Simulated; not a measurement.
Neutral francium, configuration [Rn] 7s1.

All-electron calculation, Dirac Kohn-Sham, revPBE, spin-unpolarised, spherical densities, finite nucleus; Fermi nuclear charge, rms radius 5.6951 fm. Program: a radial shooting solver on a logarithmic mesh with Libxc functionals.

Energy parts (eV):
| part | energy |
|---|---|
| total | -661749.48 |
| kinetic | 787802.11 |
| electron-nucleus | -1688672.48 |
| Hartree | 250911.69 |
| exchange-correlation | -11790.80 |

Orbitals (lengths in bohr, moments of r in powers of bohr; r(max) is where P^2 peaks):
[
 {"orbital": "1s1/2", "occ.": "2", "eigenvalue (eV)": "-101102.8", "r(max)": "0.008954", "<1/r>": "111.3"},
 {"orbital": "2s1/2", "occ.": "2", "eigenvalue (eV)": "-18478.56", "r(max)": "0.05277", "<1/r>": "27.82"},
 {"orbital": "2p1/2", "occ.": "2", "eigenvalue (eV)": "-17796.23", "r(max)": "0.03816", "<1/r>": "27.79"},
 {"orbital": "2p3/2", "occ.": "4", "eigenvalue (eV)": "-14887.62", "r(max)": "0.04646", "<1/r>": "21.36"},
 {"orbital": "3s1/2", "occ.": "2", "eigenvalue (eV)": "-4557.262", "r(max)": "0.1486", "<1/r>": "10.17"},
 {"orbital": "3p1/2", "occ.": "2", "eigenvalue (eV)": "-4245.125", "r(max)": "0.1380", "<1/r>": "10.09"},
 {"orbital": "3p3/2", "occ.": "4", "eigenvalue (eV)": "-3585.147", "r(max)": "0.1546", "<1/r>": "8.398"},
 {"orbital": "3d3/2", "occ.": "4", "eigenvalue (eV)": "-3076.673", "r(max)": "0.1195", "<1/r>": "8.300"},
 {"orbital": "3d5/2", "occ.": "6", "eigenvalue (eV)": "-2939.122", "r(max)": "0.1239", "<1/r>": "7.941"},
 {"orbital": "4s1/2", "occ.": "2", "eigenvalue (eV)": "-1102.243", "r(max)": "0.3322", "<1/r>": "4.345"},
 {"orbital": "4p1/2", "occ.": "2", "eigenvalue (eV)": "-963.6417", "r(max)": "0.3288", "<1/r>": "4.236"},
 {"orbital": "4p3/2", "occ.": "4", "eigenvalue (eV)": "-796.7090", "r(max)": "0.3617", "<1/r>": "3.654"},
 {"orbital": "4d3/2", "occ.": "4", "eigenvalue (eV)": "-572.0141", "r(max)": "0.3509", "<1/r>": "3.467"},
 {"orbital": "4d5/2", "occ.": "6", "eigenvalue (eV)": "-540.9476", "r(max)": "0.3606", "<1/r>": "3.341"},
 {"orbital": "4f5/2", "occ.": "6", "eigenvalue (eV)": "-247.2492", "r(max)": "0.3122", "<1/r>": "3.043"},
 {"orbital": "4f7/2", "occ.": "8", "eigenvalue (eV)": "-239.6305", "r(max)": "0.3166", "<1/r>": "2.996"},
 {"orbital": "5s1/2", "occ.": "2", "eigenvalue (eV)": "-220.4790", "r(max)": "0.7054", "<1/r>": "1.872"},
 {"orbital": "5p1/2", "occ.": "2", "eigenvalue (eV)": "-169.5532", "r(max)": "0.7315", "<1/r>": "1.758"},
 {"orbital": "5p3/2", "occ.": "4", "eigenvalue (eV)": "-133.8324", "r(max)": "0.8045", "<1/r>": "1.545"},
 {"orbital": "5d3/2", "occ.": "4", "eigenvalue (eV)": "-60.2090", "r(max)": "0.8934", "<1/r>": "1.300"},
 {"orbital": "5d5/2", "occ.": "6", "eigenvalue (eV)": "-55.2482", "r(max)": "0.9192", "<1/r>": "1.254"},
 {"orbital": "6s1/2", "occ.": "2", "eigenvalue (eV)": "-28.1969", "r(max)": "1.584", "<1/r>": "0.7409"},
 {"orbital": "6p1/2", "occ.": "2", "eigenvalue (eV)": "-15.5453", "r(max)": "1.781", "<1/r>": "0.6309"},
 {"orbital": "6p3/2", "occ.": "4", "eigenvalue (eV)": "-11.0017", "r(max)": "2.009", "<1/r>": "0.5441"},
 {"orbital": "7s1/2", "occ.": "1", "eigenvalue (eV)": "-2.0979", "r(max)": "4.657", "<1/r>": "0.2232"}
]

The highest occupied level is 7s1/2 at -2.098 eV. The density falls to 0.001 e/bohr^3 at r = 4.89 bohr. The electron density at the nucleus is 4.09e+06 e/bohr^3. For comparison, the ionisation energy in NIST's Atomic Spectra Database is 4.073 eV (measured). In exact Kohn-Sham theory the highest level is minus the ionisation energy, but local and semilocal functionals leave it too shallow, through self-interaction and a potential that decays too fast; potentials with the right tail come closer.

Beside tabulated values, note that spin-unpolarised runs miss the spin-polarisation part of the exchange energy of open shells.

Run time: the run behind this took 0.17 s of wall time on one thread (processor not recorded).
